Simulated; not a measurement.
Species: Lr I. Configuration: [Rn] 5f14 7p(up 0.5, down 0.5) 7s(up 1, down 1) (fractional occupations, a model configuration).

Calculated with a radial shooting solver on a logarithmic mesh with Libxc functionals: scalar-relativistic Kohn-Sham, PBE, spin-polarised, spherical densities, finite nucleus; Fermi nuclear charge, rms radius 5.95 fm (estimated from 0.836 A^(1/3) + 0.57 fm).

Energy parts (hartree):
total: -37491.9795
kinetic: 46604.3389
electron-nucleus: -97222.9940
Hartree: 13708.5842
exchange-correlation: -581.9086

Orbitals (lengths in bohr, moments of r in powers of bohr):
| orbital | occ. | eigenvalue (hartree) | <1/r> |
|---|---|---|---|
| 1s | 2 | -5650.221 | 153.0 |
| 2s | 2 | -1105.651 | 36.15 |
| 2p | 6 | -875.8297 | 27.99 |
| 3s | 2 | -288.9126 | 13.14 |
| 3p | 6 | -226.6850 | 10.90 |
| 3d | 10 | -181.9125 | 9.952 |
| 4s | 2 | -78.29841 | 5.761 |
| 4p | 6 | -58.07417 | 4.888 |
| 4d | 10 | -41.00747 | 4.402 |
| 4f | 14 | -24.08594 | 4.060 |
| 5s | 2 | -18.37718 | 2.685 |
| 5p | 6 | -11.83341 | 2.259 |
| 5d | 10 | -5.90526 | 1.903 |
| 5f | 14 | -0.52847 | 1.347 |
| 6s | 2 | -2.69262 | 1.137 |
| 6p | 6 | -1.19039 | 0.8608 |
| 7s | 2 | -0.24049 | 0.3751 |
| 7p | 1 | -0.06999 | 0.2378 |

The highest occupied level is 7p at -1.905 eV. Summed over all electrons, <r^2> = 103.8 bohr^2, which gives a Langevin (diamagnetic) susceptibility term of -82.2 x 10^-6 cm^3/mol. The density falls to 0.001 e/bohr^3 at r = 5.27 bohr.

The calculation behind this took 0.35 s of wall time on one thread (processor not recorded).
